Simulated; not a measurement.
The numbers below are computed, except where a source is named.
All-electron atom: Rh4+ in [Kr] 4d5.

Code: a radial shooting solver on a logarithmic mesh with Libxc functionals. Model: scalar-relativistic Kohn-Sham, PBEsol, spin-polarised, spherical densities, finite nucleus; open shells are filled with parallel spins first (spin-orbit coupling, left out, can overturn this in heavy ions); Fermi nuclear charge, rms radius 4.4945 fm.

Energy parts (hartree):
| part | energy |
|---|---|
| total | -4777.93527 |
| kinetic | 4948.02365 |
| electron-nucleus | -11455.04705 |
| Hartree | 1863.67039 |
| exchange-correlation | -134.58226 |

Orbitals (lengths in bohr, moments of r in powers of bohr):
| orbital | occ. | eigenvalue (hartree) | <r> | <r^4> | <r^2> |
|---|---|---|---|---|---|
| 1s up | 1 | -848.1210 | 0.03264 | 5.374e-06 | 0.001439 |
| 1s down | 1 | -848.1212 | 0.03264 | 5.374e-06 | 0.001439 |
| 2s up | 1 | -124.6969 | 0.1420 | 0.0009708 | 0.02376 |
| 2s down | 1 | -124.6617 | 0.1420 | 0.0009705 | 0.02376 |
| 2p up | 3 | -111.9826 | 0.1238 | 0.0006952 | 0.01871 |
| 2p down | 3 | -111.9557 | 0.1237 | 0.0006948 | 0.01870 |
| 3s up | 1 | -23.90747 | 0.3909 | 0.04708 | 0.1749 |
| 3s down | 1 | -23.88747 | 0.3908 | 0.04694 | 0.1748 |
| 3p up | 3 | -19.73065 | 0.3907 | 0.05089 | 0.1774 |
| 3p down | 3 | -19.70812 | 0.3905 | 0.05068 | 0.1772 |
| 3d up | 5 | -13.05158 | 0.3704 | 0.05100 | 0.1640 |
| 3d down | 5 | -13.01821 | 0.3701 | 0.05062 | 0.1637 |
| 4s up | 1 | -5.01922 | 0.9679 | 1.662 | 1.059 |
| 4s down | 1 | -4.86443 | 0.9637 | 1.641 | 1.050 |
| 4p up | 3 | -3.81860 | 1.053 | 2.443 | 1.263 |
| 4p down | 3 | -3.65642 | 1.049 | 2.433 | 1.256 |
| 4d up | 5 | -2.06857 | 1.301 | 6.512 | 1.970 |
| 4d down | 0 | -1.90340 | 1.311 | 6.951 | 2.013 |

The highest occupied level is 4d up at -56.289 eV. The density falls to 0.001 e/bohr^3 at r = 2.95 bohr. The spin density at the nucleus is -4.797 e/bohr^3 (1s -0.114, 2s -1.755, 3s 0.479, 4s -3.407). For comparison, the ionisation energy in NIST's Atomic Spectra Database is 63 eV (theoretical). In exact Kohn-Sham theory the highest level is minus the ionisation energy, but local and semilocal functionals leave it too shallow, through self-interaction and a potential that decays too fast; potentials with the right tail come closer. The electron density at the nucleus is 1.236e+05 e/bohr^3 (large components only). Spin moment in Bohr magnetons: 5. Summed over all electrons, <r^2> = 22.73 bohr^2, which gives a Langevin (diamagnetic) susceptibility term of -18 x 10^-6 cm^3/mol.

The run behind this took 0.22 s (wall time) on one thread (processor not recorded).
